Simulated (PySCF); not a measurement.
Cartesian coordinates in Å; atom numbers follow the order of the lines, from 1:
```xyz
17

Hf    0.027    0.004    0.004
N     0.024   -0.014    2.286
C     0.006   -0.014    3.438
C    -0.018   -0.014    4.881
H     0.685   -0.767    5.262
H    -1.033   -0.252    5.231
H     0.270    0.980    5.253
N     0.016    0.008   -2.279
C     0.000    0.011   -3.430
C    -0.023    0.011   -4.874
H    -0.714    0.788   -5.231
H    -0.361   -0.971   -5.236
H     0.986    0.215   -5.258
Cl    2.440    0.017   -0.016
Cl   -2.388   -0.010   -0.001
Cl    0.013    2.418    0.033
Cl    0.040   -2.411   -0.001
```

PySCF 2.14.0 with density-fitted response routines calculation with NMR shieldings at B3LYP/pcSseg-1 (def2-TZVP on Hf)/GIAO and coordinates at the PBE0-D3(BJ)/def2-SVP level; a single conformation, equivalent nuclei averaged, no solvent model, scalar relativity only through the core potential.

Shifts are taken against calculated references (same method and geometry level): $^{13}$C, $^{1}$H vs TMS; NH3 for $^{15}$N; HCl for $^{35}$Cl.

```
               atoms    nucleus  count  δ (ppm)
               N2/N8   $^{15}$N      2    252.3
 Cl14/Cl15/Cl16/Cl17  $^{35}$Cl      4      412
              C4/C10   $^{13}$C      2        ?
               C3/C9   $^{13}$C      2        ?
H5/H6/H7/H11/H12/H13    $^{1}$H      6     2.26
```

**Question.** Complete the table.

**Answer.** 
- C3/C9: 126.8 ppm, carbon bonded to C, N
- C4/C10: 0.7 ppm, carbon bonded to C, 3 H

Hf is described by an effective core potential, so it has no shielding of its own here; spin–orbit effects on the atoms bonded to it, which can be large, are absent, and the values of these neighbours are rough. Shifts are as computed, not scaled to solution data. Of 1309 compounds with measured shifts, 239 miss one by over three times the rms of a fit or turn the order of signals round; such compounds aren't used in these exercises. Experimental scales use liquid or dissolved standards, which lie at an offset from isolated NH3 (liquid NH3: subtract about 20 ppm). Unscaled 15N shifts of sp2 nitrogen come out 20 to 40 ppm too high even then.

Run time: the B3LYP/pcSseg-1 Hf:def2-TZVP NMR shielding run behind this (17 atoms in its input) took 3.6 min on one thread of Intel Xeon at 2.5 GHz, with a peak memory of 1.5 GiB. The host was shared with other jobs, which can slow a run.
